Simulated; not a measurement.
Values are calculated unless marked as measured or tabulated.
Task: These are the eigenvalues of the occupied orbitals of an atom or ion with whole-number occupations (eV). Code: a radial shooting solver on a logarithmic mesh with Libxc functionals. Model: Dirac Kohn-Sham, PBE, spin-unpolarised, spherical densities, finite nucleus; Fermi nuclear charge, rms radius of each element as measured or else 0.836 A^(1/3) + 0.57 fm.

| orbital | eigenvalue |
|---|---|
| 1s1/2 | -110396.8 |
| 2s1/2 | -21036.27 |
| 2p1/2 | -20317.30 |
| 2p3/2 | -16882.09 |
| 3s1/2 | -5791.546 |
| 3p1/2 | -5461.081 |
| 3p3/2 | -4672.189 |
| 3d3/2 | -4138.800 |
| 3d5/2 | -3976.485 |
| 4s1/2 | -1959.099 |
| 4p1/2 | -1809.957 |
| 4p3/2 | -1603.105 |
| 4d3/2 | -1362.313 |
| 4d5/2 | -1323.440 |
| 4f5/2 | -1007.517 |
| 4f7/2 | -997.2758 |
| 5s1/2 | -899.5501 |
| 5p1/2 | -837.2065 |

Which element is it, and in what charge state? The configuration may be excited. Open shells, if any, fill j = l - 1/2 first.

Result: Z = 90, thorium, charge +27: Th27+ in [Kr] 4d10 4f14 5s2 5p1. The list shows which subshells hold electrons but not how many an open one holds; the 1s level, -4057 hartree, gives Z - s = 90.1 by -(Z - s)^2/2, which with screening and relativity narrows Z to a few neighbours, and the depths of the outer levels then fix element, charge and occupations together.

Timing: the run behind this needed 0.12 s of wall time on one thread (processor not recorded).
